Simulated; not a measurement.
The numbers below are computed, except where a source is named.
Sb4+, configuration [Kr] 4d9 5s2 (not the ground configuration). Code: a radial shooting solver on a logarithmic mesh with Libxc functionals. Model: scalar-relativistic Kohn-Sham, Wu-Cohen GGA, spin-polarised, spherical densities, point nucleus; open shells are filled with parallel spins first (spin-orbit coupling, left out, can overturn this in heavy ions).

X-ray form factor f0, the Fourier transform of the density (f0(0) = 47):

sin(theta)/lambda (1/angstrom),f0 (electrons)
0.05,46.512
0.1,45.131
0.15,43.078
0.2,40.623
0.25,38.013
0.3,35.426
0.4,30.698
0.5,26.783
0.6,23.688
0.8,19.446
1,16.666
1.25,13.840
1.5,11.308
2,7.628

Run time: the run behind this took 0.2 s of wall time on one thread (processor not recorded).
